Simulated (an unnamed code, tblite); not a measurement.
Cost and result up the ladder for trans-[Cr(NH3)2(CN)4]- (C₄H₆CrN₆⁻) (17 atoms). Charge -1, multiplicity 4. Geometry: PBE-D4/def2-SVP.

```xyz
17

Cr    0.0003   -0.0001    0.0001
N    -0.6805    1.5191    1.2603
H    -1.6911    1.6462    1.1286
H    -0.1914    2.3914    1.0246
H    -0.4867    1.2695    2.2374
N     0.6800   -1.5193   -1.2607
H     0.5080   -1.2590   -2.2390
H     0.1734   -2.3857   -1.0410
H     1.6860   -1.6632   -1.1115
C     1.2034    1.3448   -0.9889
N     1.8858    2.1356   -1.5418
C    -1.2036   -1.3428    0.9908
N    -1.8884   -2.1299    1.5461
C    -1.5303    0.4010   -1.3152
N    -2.4103    0.6331   -2.0692
C     1.5320   -0.4029    1.3141
N     2.4135   -0.6380    2.0653
```

The unnamed code on 4 threads of Intel Xeon Platinum 8259CL on a shared host; xTB runs through tblite. Times are rough, summed over both states, and most runs start from the orbitals of an earlier one. PBE0-D4/def2-TZVPD serves as the yardstick here, not as an exact answer. The other state is a triplet, and no other spin of it was run.

The xTB rows come from tblite.

Raw xTB energies of ions are shifted by several eV, and xTB has no spin-polarisation term.

```csv
level,functions,wall time,vertical IE (eV),difference from PBE0-D4/def2-TZVPD (eV)
GFN1-xTB,61,-,8.91,3.15
GFN2-xTB,55,-,7.35,1.58
PBE-D4/def2-TZVPD (with forces),472,56 s,4.90,-0.87
r2SCAN-D4/def2-TZVPD (with forces),472,98 s,5.27,-0.50
PBE0-D4/def2-TZVPD,472,7.4 min,5.76,0.00
```
